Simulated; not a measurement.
Consider the ligand exchange at the Si–O bond: `[OH][In]([Cl])[O][SiH3]` + `[SiH3]C1=CN1` → `[SiH3]C1=CN1[SiH3]` + `[OH][In]([OH])[Cl]`.

Calculated with an electronic-structure code (gas phase, PBE0-D4/def2-TZVP geometries, no zero-point term in ΔE). CCSD(T)/CBS adds triple-zeta CCSD(T) − MP2 to the extrapolated MP2 energy (def2 sets, frozen cores). def2 core potentials past Kr. For In outer-core shells are correlated without core-valence functions, which leaves a few kJ/mol of doubt a bond. Each species was taken in one conformer, which may not be the lowest.

```tsv
species	HF/CBS(def2) energy (Eh)
`[OH][In]([Cl])[O][SiH3]`	-1089.95963
`[SiH3]C1=CN1`	-421.97128
`[SiH3]C1=CN1[SiH3]`	-712.10052
`[OH][In]([OH])[Cl]`	-799.79471
```

**Question.** Work out ΔE.

**Answer.** ΔE = (-712.10052) + (-799.79471) − (-1089.95963) − (-421.97128) = 0.03568 Eh = +93.7 kJ/mol. CCSD(T)/CBS gives +74.5 kJ/mol.

Largest T1 diagnostic among the species: 0.016.

From PBE to PBE0 (25 % exact exchange), in def2-TZVPP and without D4, ΔE moves by +8.8 kJ/mol. In def2-TZVPP, CCSD(T) changes the Hartree–Fock value by −17.4 kJ/mol (the triples alone add −4.2 kJ/mol) and MP2 changes it by −21.6 kJ/mol.

Wall times of runs on species here (6 to 12 atoms): PBE0-D4/def2-TZVPP single point (4 runs), 2.8 to 6.5 s each; PBE0-D4/def2-TZVP vibrational analysis (2 runs), 2.1 to 4.5 min each. They ran on 2 to 4 threads of various AMD EPYC and Arm Neoverse processors. The hosts were shared with other jobs. The program was a development build.
